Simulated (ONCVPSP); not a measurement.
**Plane-wave convergence, ONCV potential for Am (Z = 95)**

- Element: americium (Am)
- Generator: ONCVPSP 4.0.1
- Type: optimised norm-conserving Vanderbilt (ONCV)
- Functional: PBE
- Relativity: fully relativistic
- Frozen core: [Xe] 4f14 5d10
- Valence charge: 17
- Reference configuration: 5f7 6s2 6p6 7s1.5 7p0.5
- Partial waves: 6s+7s: rc 1.90 bohr, ncon 4, nbas 9, qcut 6 1/bohr, 2 projectors; 6p+7p: rc 3.35 bohr, ncon 4, nbas 7, qcut 5.2 1/bohr, 2 projectors; d scattering state at 0.3 Ha: rc 3.05 bohr, ncon 5, nbas 8, qcut 3 1/bohr, 1 projector; 5f: rc 1.15 bohr, ncon 4, nbas 7, qcut 10.3 1/bohr, 1 projector
- Local potential: polynomial inside 0.85 bohr (lpopt 5, dvloc0 3 Ha)
- Core correction: Teter function, fcfact 5.75, rcfact 1.15

Open shells are filled in proportion to 2j + 1.

In the d channel the program set the typed energies aside and used 0.050 Ha (j = l + 1/2; the other j can differ).

For each optimised wave give the share of its norm inside rc, the residual kinetic energy above qcut (Ha) and the cutoffs (Ha) for errors of 10, 1, 0.1 and 0.01 mHa per electron.

```
               wave  norm inside rc  residual KE  10 mHa  1 mHa  0.1 mHa  0.01 mHa
                 6s           0.878      1.8e-05    11.2   14.0     16.4      23.9
                 7s           0.043      6.7e-06     8.7   12.6     15.4      17.7
           6p j=3/2           0.977      4.3e-09     3.9    5.3      6.4       7.4
           7p j=3/2           0.056      1.2e-09     2.3    3.7      4.9       5.9
           6p j=1/2           0.995      1.7e-09     5.3    7.0      8.5       9.7
           7p j=1/2           0.127      1.1e-10     3.5    5.4      7.0       8.4
d projector 1 j=5/2           0.090      4.0e-04     2.4    3.9      6.0      18.1
d projector 1 j=3/2           0.520      2.9e-03     3.6    5.7     18.1      22.4
           5f j=7/2           0.449      3.5e-03    47.7   84.3    147.2     190.7
           5f j=5/2           0.478      4.2e-03    48.6   91.1    148.9     194.0
```

The occupied waves need 91 Ha and 149 Ha for 1 and 0.1 mHa. Note: ghosts flagged at negative energy: s at -658.0 eV, p3/2 at -264.4 eV, d5/2 at -119.4 eV, p1/2 at -191.5 eV, d3/2 at -112.5 eV; GHOST(+) flagged for s at 133.3 eV. A true bound ghost makes a file unfit for plane-wave use.

Cost: the ONCVPSP run behind this needed 10 s on one thread (processor not recorded).
